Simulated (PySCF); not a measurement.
C3H6BNO, SMILES CC#CB(N)O. Heavy atoms are numbered as in [CH3:1][C:2]#[C:3][B:4]([NH2:5])[OH:6]. Hydrogens are named by the atom that carries them.

Coordinates come from a ωB97X-D3(BJ)/def2-SVP optimisation. This is a generated structure with no PubChem entry under its InChIKey; it may be hypothetical. One conformer was computed; it need not be the lowest.

The numbers are results of PBE/def2-TZVP (PySCF), not measurements.

Atomic charges (e), one atom of each kind:

```json
[
 {"atom": "C1 (CH3)", "Mulliken": "-0.46", "meta-Löwdin": "-0.35"},
 {"atom": "C2", "Mulliken": "…", "meta-Löwdin": "-0.03"},
 {"atom": "C3", "Mulliken": "…", "meta-Löwdin": "-0.18"},
 {"atom": "B4", "Mulliken": "0.25", "meta-Löwdin": "0.25"},
 {"atom": "N5 (NH2)", "Mulliken": "-0.45", "meta-Löwdin": "-0.46"},
 {"atom": "O6 (OH)", "Mulliken": "-0.40", "meta-Löwdin": "-0.51"},
 {"atom": "H on C1", "Mulliken": "…", "meta-Löwdin": "0.14"},
 {"atom": "H on N5", "Mulliken": "…", "meta-Löwdin": "0.24"},
 {"atom": "H on O6", "Mulliken": "0.31", "meta-Löwdin": "0.35"}
]
```

**Question.** Fill in the missing entries. (The exact figures need the calculation; the answer reports its results.)

**Answer.** 
- C2, Mulliken: -0.09
- C3, Mulliken: -0.08
- H on C1, Mulliken: 0.15
- H on N5, Mulliken: 0.23

**Question.** Give the Mayer and Wiberg (Löwdin basis) orders of the bonds. (An estimate is asked for; the answer gives what the named calculation found.)

**Answer.** 
| bond | Mayer | Wiberg |
|---|---|---|
| C1–C2 | 1.01 | 1.38 |
| C2–C3 | 2.64 | 2.69 |
| C3–B4 | 1.12 | 1.18 |
| B4–N5 | 1.33 | 1.80 |
| B4–O6 | 1.29 | 1.94 |
